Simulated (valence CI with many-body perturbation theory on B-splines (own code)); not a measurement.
# Hyperfine factors and g values of Bk57+

Computed by valence CI with perturbative core correlation (CI+MBPT): four valence electrons over a frozen Dirac-Fock core [Kr], a basis of 9 s, 9 p, 10 d, 8 f, 5 g, 3 h, 1 i functions for each j, with the one-electron correlation potential Σ1 (screened to all orders), the two-electron term Σ2, the three-electron term Σ3, Breit, model QED; selected single and double excitations, second order for the rest (own B-spline code, finite nucleus).

The last digits are not significant, and no measured levels were compared; by estimate large intervals hold to a few tenths of a per cent, small ones and those within an open d or f shell to about a per cent. The list stops below the first excitations out of the core. Only levels of the ground parity were solved; by the run's estimate the other parity begins above the list, which can be wrong where configurations are misplaced.

A/g_I is the dipole constant over the nuclear g factor μ/I (μ in nuclear magnetons, uniformly magnetised nucleus), B/Q the quadrupole constant per barn. Both hold the static response of the core; the bare values leave it out. Large factors of s and p1/2 electrons are usually good to 5 to 10 %; those of open d and f shells near neutrality can be off by tens of per cent, and small factors of p3/2, d and f electrons come from cancelling terms and can be off by a factor of two or in sign, in half-filled shells by more. B is blank for J = 1/2, where it vanishes, and for nearly pure S terms. Energies count from the lowest level. Levels with J = 0 are left out.

Levels are named by their leading jj configuration (3d3/2^4 stands for four electrons in 3d with j = 3/2), which in mixed levels can hold well under half, so a name can repeat and another be missing. Letters in brackets count levels of one name in rising energy.

| Level | E (cm⁻¹) | g | A/g_I (MHz) | A/g_I bare | B/Q (MHz/b) | B/Q bare |
| --- | --- | --- | --- | --- | --- | --- |
| (4d3/2^3 4d5/2) J=1 | 573790 | 1.493 | -10700 | -7750 | 13800 | 13200 |
| (4d3/2^3 4d5/2) J=4 | 632320 | 1.051 | 49800 | 49900 | 750 | 37.9 |
| (4d3/2^3 4d5/2) J=2 | 648600 | 1.171 | 33600 | 34500 | 59100 | 57200 |
| (4d3/2^3 4d5/2) J=3 | 661860 | 1.091 | 45000 | 45400 | 46900 | 45200 |
| (4d3/2^2 4d5/2^2) J=2 [a] | 1185800 | 1.343 | 5940 | 7850 | 26500 | 25600 |
| (4d3/2^2 4d5/2^2) J=4 [a] | 1205200 | 1.132 | 39000 | 39700 | -23700 | -23400 |
| (4d3/2^2 4d5/2^2) J=3 [a] | 1211700 | 1.194 | 29200 | 30200 | 8800 | 8440 |
| (4d3/2^2 4d5/2^2) J=5 | 1230700 | 1.082 | 44300 | 44600 | 41500 | 40000 |
| (4d3/2^2 4d5/2^2) J=6 | 1247300 | 1.064 | 47700 | 47900 | 53700 | 51700 |
| (4d3/2^2 4d5/2^2) J=1 | 1254100 | 1.026 | 55400 | 55400 | 10200 | 9730 |
| (4d3/2^2 4d5/2^2) J=3 [b] | 1264800 | 1.040 | 52400 | 52500 | 7910 | 7630 |
| (4d3/2^2 4d5/2^2) J=4 [b] | 1272600 | 1.032 | 51200 | 51100 | -8260 | -7720 |
| (4d3/2^2 4d5/2^2) J=2 [b] | 1279200 | 1.064 | 47300 | 47500 | 27900 | 27000 |
| (4d3/2^2 4d5/2^2) J=2 [c] | 1336700 | 0.957 | 63800 | 63300 | -9010 | -8850 |
| (4d3/2^2 4d5/2^2) J=4 [c] | 1359500 | 1.168 | 33800 | 34700 | 78700 | 76100 |
| (4d3/2^2 4d5/2^2) J=2 [d] | 1420600 | 1.080 | 47000 | 47300 | -37500 | -36100 |

The calculation behind this took 1.7 min of wall time on one thread of Arm Neoverse V2. The host was shared with other jobs, which can slow a run.
